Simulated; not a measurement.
A nudged elastic band was laid between two geometries of C2H7BO2 + H2 (14 atoms, charge 0, multiplicity 1).

Level of theory: RKS B3LYP-D4/def2-SVP.

```
movable images  : 7
climbing image  : yes
spring          : 5.0 eV/Å²
optimiser       : quadratic models (default)
start path      : through a guess of the saddle point
force threshold : 0.05 eV/Å
iteration limit : 60
end points      : relaxed
```

Initial state:

```xyz
14
Properties=species:S:1:pos:R:3
B -0.920 -0.263 -0.023
C 0.542 -0.820 0.215
C 1.483 -0.688 -0.990
O -1.452 -0.301 -1.276
O -1.709 0.248 0.980
H -0.242 3.161 1.554
H -0.664 2.570 1.328
H 0.992 -0.350 1.109
H 0.432 -1.891 0.480
H 1.051 -1.168 -1.882
H 1.659 0.369 -1.246
H 2.465 -1.150 -0.799
H -2.357 0.040 -1.294
H -1.278 0.244 1.843
```

Final state:

```xyz
14
Properties=species:S:1:pos:R:3
B -1.968 0.686 0.134
C 1.483 -0.045 0.631
C 1.525 -0.461 -0.839
O -1.950 0.527 -1.213
O -2.105 -0.409 0.936
H 1.414 1.051 0.735
H -1.866 1.808 0.571
H 2.384 -0.373 1.174
H 0.609 -0.478 1.142
H 0.620 -0.129 -1.370
H 2.393 -0.025 -1.359
H 1.594 -1.557 -0.945
H -2.039 -0.401 -1.474
H -2.097 -0.195 1.876
```

Question: What changes between the two ends?

Answer: Bonds broken: B1–C2, H6–H7. Bonds formed: B1–H7, C2–H6. C2H7BO2 + H2 becomes BH3O2 + C2H6.

Question: Give the energies along the band, and the barrier.

Answer: It converged. The highest image is number 4 of 0 to 8, 2.35 eV above the first end and 2.66 eV above the last; the last end lies 0.31 eV below the first. Neighbouring images differ by up to 2.1 eV, so the band resolves the path poorly. A vibrational analysis at the climbing image gives one clearly imaginary mode, 1390i cm⁻¹: a first-order saddle point. The orbitals stay closed-shell, which can raise the energy where a bond breaks towards radicals; this wasn't checked here.

```json
{"image": "0", "path coordinate (Å)": "0.00", "energy (eV)": "0.00", "B1–C2 (Å)": "1.58", "H6–H7 (Å)": "0.76", "B1–H7 (Å)": "3.15"}
{"image": "1", "path coordinate (Å)": "1.03", "energy (eV)": "0.01", "B1–C2 (Å)": "1.58", "H6–H7 (Å)": "0.76", "B1–H7 (Å)": "2.90"}
{"image": "2", "path coordinate (Å)": "2.05", "energy (eV)": "0.04", "B1–C2 (Å)": "1.58", "H6–H7 (Å)": "0.76", "B1–H7 (Å)": "2.71"}
{"image": "3", "path coordinate (Å)": "3.08", "energy (eV)": "0.42", "B1–C2 (Å)": "1.59", "H6–H7 (Å)": "0.76", "B1–H7 (Å)": "2.21"}
{"image": "4", "path coordinate (Å)": "4.10", "energy (eV)": "2.35", "B1–C2 (Å)": "1.81", "H6–H7 (Å)": "1.07", "B1–H7 (Å)": "1.42"}
{"image": "5", "path coordinate (Å)": "5.22", "energy (eV)": "0.27", "B1–C2 (Å)": "2.59", "H6–H7 (Å)": "1.73", "B1–H7 (Å)": "1.21"}
{"image": "6", "path coordinate (Å)": "6.33", "energy (eV)": "-0.24", "B1–C2 (Å)": "3.18", "H6–H7 (Å)": "2.38", "B1–H7 (Å)": "1.21"}
{"image": "7", "path coordinate (Å)": "7.44", "energy (eV)": "-0.30", "B1–C2 (Å)": "3.41", "H6–H7 (Å)": "2.89", "B1–H7 (Å)": "1.21"}
{"image": "8", "path coordinate (Å)": "8.56", "energy (eV)": "-0.31", "B1–C2 (Å)": "3.56", "H6–H7 (Å)": "3.37", "B1–H7 (Å)": "1.21"}
```

Question: What is the geometry of the highest image?

Answer: 
```xyz
14
Properties=species:S:1:pos:R:3
B -1.008 0.317 0.237
C 0.639 -0.432 0.368
C 1.535 -0.378 -0.864
O -1.430 0.049 -1.062
O -1.851 -0.025 1.303
H 0.120 0.920 0.414
H -0.629 1.684 0.371
H 1.190 -0.242 1.307
H 0.158 -1.416 0.488
H 0.951 -0.610 -1.766
H 1.981 0.621 -1.004
H 2.366 -1.099 -0.794
H -2.374 0.223 -1.146
H -1.647 0.388 2.147
```

Run time: 6.1 min on 2 threads of Arm Neoverse V1, with other jobs on the host, peak memory 0.25 GiB.
